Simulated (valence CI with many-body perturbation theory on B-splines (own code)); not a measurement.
E1 transitions of Fr⁵⁵⁺

Calculated by relativistic CI+MBPT: four valence electrons over a frozen Dirac-Fock core [Ar] 3d10, radial functions for each j: 11 s, 11 p, 9 d, 7 f, 5 g, 2 h, 1 i, with the one-electron correlation potential Σ1, the two-electron term Σ2, the three-electron term Σ3, Breit, model QED; selected CI, second order for the rest (own B-spline code, finite nucleus).

No measured spectrum was set against this ion. As an estimate, large intervals hold to a few tenths of a per cent, small ones and those within an open d or f shell to about a per cent.

Lines 201 to 250 of 258 in falling wavelength, among levels below 7095.5 × 10³ cm⁻¹, chosen from the strongest by gf and those to the six lowest levels. Wavelengths and rates use the calculated energies. Electric multipoles are in the length gauge, E1 and E2 with the static RPA response of the core. Weak lines are less certain than strong ones. Lines between different terms over intervals too small for the method are left out, as are lines whose strength nearly cancels. The highest levels of a list are the least certain.

Levels are named by their leading jj configuration (3d3/2^4 stands for four electrons in 3d with j = 3/2), which in mixed levels can hold well under half, so a name can repeat and another be missing. Letters in brackets count levels of one name in rising energy.

```
λ vac (nm)                           Upper                   Lower   A (s⁻¹)  log gf  Branch %
     2.811          (4s^2 4p3/2 4d3/2) J=3  (4s^2 4p1/2 4p3/2) J=2  3.28e+12    0.44     100.0
     2.810          (4s^2 4p3/2 4d3/2) J=1  (4s^2 4p1/2 4p3/2) J=2  5.09e+11   -0.74      12.9
     2.808  (4s 4p1/2 4p3/2 4d5/2) J=3 [d]  (4s^2 4p1/2 4d3/2) J=2  2.27e+09   -2.73       0.1
     2.805  (4s 4p1/2 4p3/2 4d3/2) J=3 [b]  (4s 4p1/2^2 4p3/2) J=2  3.20e+12    0.42      90.1
     2.802  (4s 4p1/2 4p3/2 4d3/2) J=1 [d]  (4s 4p1/2^2 4p3/2) J=1  4.53e+12    0.20      77.8
     2.800  (4s 4p1/2 4p3/2 4d3/2) J=1 [b]  (4s 4p1/2^2 4p3/2) J=2  2.61e+12   -0.04      75.0
     2.794  (4s 4p1/2 4p3/2 4d3/2) J=2 [c]  (4s 4p1/2^2 4p3/2) J=2  3.90e+12    0.36      93.4
     2.792          (4s^2 4p3/2 4d3/2) J=2  (4s^2 4p1/2 4p3/2) J=1  1.90e+12    0.05      41.2
     2.791  (4s 4p1/2 4p3/2 4d5/2) J=2 [d]  (4s^2 4p1/2 4d3/2) J=2  4.98e+09   -2.54       0.2
     2.781  (4s 4p1/2 4p3/2 4d3/2) J=1 [c]  (4s 4p1/2^2 4p3/2) J=2  1.12e+12   -0.41      36.5
     2.777          (4s^2 4p3/2 4d3/2) J=1  (4s^2 4p1/2 4p3/2) J=1  3.41e+12    0.07      86.4
     2.776          (4s^2 4p3/2 4d3/2) J=0  (4s^2 4p1/2 4p3/2) J=1  3.74e+12   -0.36     100.0
     2.774  (4s 4p1/2 4p3/2 4d3/2) J=3 [c]  (4s 4p1/2^2 4p3/2) J=2  4.11e+11   -0.48      14.2
     2.773  (4s 4p1/2 4p3/2 4d3/2) J=0 [b]  (4s 4p1/2^2 4p3/2) J=1  3.66e+12   -0.38      67.9
     2.770  (4s 4p1/2 4p3/2 4d3/2) J=2 [d]  (4s 4p1/2^2 4p3/2) J=1  3.13e+12    0.26      49.4
     2.769          (4s^2 4p1/2 4d3/2) J=1      (4s^2 4p1/2^2) J=0  5.23e+12    0.26      99.6
     2.722  (4s 4p1/2 4p3/2 4d5/2) J=2 [a]  (4s 4p1/2^2 4p3/2) J=1  8.54e+07   -4.32       0.0
     2.719              (4s^2 4d3/2^2) J=2  (4s^2 4p1/2 4d3/2) J=2  3.46e+12    0.28      43.7
     2.690  (4s 4p1/2 4p3/2 4d3/2) J=1 [d]  (4s 4p1/2^2 4p3/2) J=2  1.13e+10   -2.43       0.2
     2.661  (4s 4p1/2 4p3/2 4d3/2) J=2 [d]  (4s 4p1/2^2 4p3/2) J=2  9.42e+10   -1.30       1.5
     2.646  (4s 4p1/2 4p3/2 4d5/2) J=1 [a]  (4s 4p1/2^2 4p3/2) J=1  3.97e+11   -0.90      39.4
     2.629  (4s 4p1/2 4p3/2 4d5/2) J=2 [b]  (4s 4p1/2^2 4p3/2) J=1  1.05e+11   -1.27      10.7
     2.616  (4s 4p1/2 4p3/2 4d5/2) J=2 [a]  (4s 4p1/2^2 4p3/2) J=2  2.67e+10   -1.86       3.5
     2.583          (4s^2 4p3/2 4d5/2) J=2  (4s^2 4p1/2 4p3/2) J=2  1.48e+09   -3.13       0.4
     2.581  (4s 4p1/2 4p3/2 4d5/2) J=1 [b]  (4s 4p1/2^2 4p3/2) J=1  3.89e+10   -1.93       2.9
     2.578  (4s 4p1/2 4p3/2 4d5/2) J=3 [a]  (4s 4p1/2^2 4p3/2) J=2  1.42e+11   -1.01      16.4
     2.554          (4s^2 4p3/2 4d5/2) J=2  (4s^2 4p1/2 4p3/2) J=1  4.89e+09   -2.62       1.3
     2.548  (4s 4p1/2 4p3/2 4d5/2) J=3 [b]  (4s 4p1/2^2 4p3/2) J=2  1.23e+11   -1.08      10.4
     2.546  (4s 4p1/2 4p3/2 4d5/2) J=1 [a]  (4s 4p1/2^2 4p3/2) J=2  4.07e+09   -2.93       0.4
     2.541  (4s 4p1/2 4p3/2 4d5/2) J=1 [c]  (4s 4p1/2^2 4p3/2) J=1  2.89e+09   -3.08       0.2
     2.537      (4s 4p1/2 4p3/2 4d5/2) J=0  (4s 4p1/2^2 4p3/2) J=1  4.07e+11   -1.41      28.2
     2.533  (4s 4p1/2 4p3/2 4d5/2) J=2 [c]  (4s 4p1/2^2 4p3/2) J=1  2.34e+07   -4.95       0.0
     2.530  (4s 4p1/2 4p3/2 4d5/2) J=2 [b]  (4s 4p1/2^2 4p3/2) J=2  6.05e+10   -1.54       6.2
     2.511  (4s 4p1/2 4p3/2 4d5/2) J=2 [d]  (4s 4p1/2^2 4p3/2) J=1  2.08e+10   -2.01       0.6
     2.501  (4s 4p1/2 4p3/2 4d5/2) J=3 [c]  (4s 4p1/2^2 4p3/2) J=2  3.31e+10   -1.66       1.3
     2.500          (4s^2 4p3/2 4d5/2) J=3  (4s^2 4p1/2 4p3/2) J=2  2.10e+10   -1.86       1.5
     2.486  (4s 4p1/2 4p3/2 4d5/2) J=1 [b]  (4s 4p1/2^2 4p3/2) J=2  3.36e+10   -2.03       2.5
     2.480          (4s^2 4p3/2 4d5/2) J=1  (4s^2 4p1/2 4p3/2) J=2  2.03e+10   -2.25       2.4
     2.454          (4s^2 4p3/2 4d5/2) J=1  (4s^2 4p1/2 4p3/2) J=1  8.98e+09   -2.61       1.0
     2.453              (4s^2 4d3/2^2) J=2  (4s 4p1/2^2 4p3/2) J=1  5.80e+09   -2.58       0.1
     2.449  (4s 4p1/2 4p3/2 4d5/2) J=1 [c]  (4s 4p1/2^2 4p3/2) J=2  1.19e+09   -3.49       0.1
     2.442  (4s 4p1/2 4p3/2 4d5/2) J=2 [c]  (4s 4p1/2^2 4p3/2) J=2  5.91e+09   -2.58       0.3
     2.434  (4s 4p1/2 4p3/2 4d5/2) J=3 [d]  (4s 4p1/2^2 4p3/2) J=2  3.06e+10   -1.72       1.2
     2.421  (4s 4p1/2 4p3/2 4d5/2) J=2 [d]  (4s 4p1/2^2 4p3/2) J=2  8.35e+10   -1.44       2.6
     2.367              (4s^2 4d3/2^2) J=2  (4s 4p1/2^2 4p3/2) J=2  3.02e+08   -3.90       0.0
     2.084                (4s 4p3/2^3) J=2  (4s^2 4p1/2 4p3/2) J=2  2.24e+09   -3.14       0.1
     2.066                (4s 4p3/2^3) J=2  (4s^2 4p1/2 4p3/2) J=1  2.46e+09   -3.10       0.1
     2.055      (4s 4p1/2 4p3/2^2) J=1 [a]      (4s^2 4p1/2^2) J=0  4.81e+09   -3.04       0.3
     2.049          (4s 4p1/2^2 4f5/2) J=2  (4s^2 4p1/2 4p3/2) J=2  8.88e+08   -3.55       0.1
     2.046          (4s 4p1/2^2 4f5/2) J=3  (4s^2 4p1/2 4p3/2) J=2  2.09e+08   -4.04       0.0
```

Time and hardware: the run behind this needed 3.3 min of wall time on one thread of Arm Neoverse V1. The host was shared with other jobs.
